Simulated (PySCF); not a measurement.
CH4NO (SMILES [NH3+]C=O), charge +1, singlet, geometry from GFN2-xTB, with bond 7-2 (H–C) at 2.0 times its length. The run is restricted to a closed shell; a broken-symmetry solution, which can lie lower at so long a bond, was not tried.

Here is a job for PySCF.
```python
from pyscf import gto, scf, dft

mol = gto.Mole()
mol.atom = '''
    N    -1.07973113    0.24380716    0.15769898
    C     0.40675026    0.24389944   -0.26491881
    O     1.09476993   -0.62780535    0.07307325
    H    -1.30225326    1.08418749    0.71279708
    H    -1.69531096    0.23783329   -0.66989687
    H    -1.26948531   -0.59863573    0.72730400
    H     0.84626256    2.01412256   -1.47342159
'''
mol.basis = '3-21g'
mol.charge = 1
mol.verbose = 4
mol.build()

mf = dft.RKS(mol)
mf.xc = 'b3lyp'
mf.kernel()
```

Question: What does this run give for the HOMO-LUMO gap, number of basis functions, Mulliken (on the basis functions themselves) charges in atom order?

Answer: 
HOMO-LUMO gap: 4.17 eV
number of basis functions: 35
Mulliken (on the basis functions themselves) charges in atom order: N1 -0.74, C2 0.55, O3 -0.27, H4 0.44, H5 0.44, H6 0.43, H7 0.16
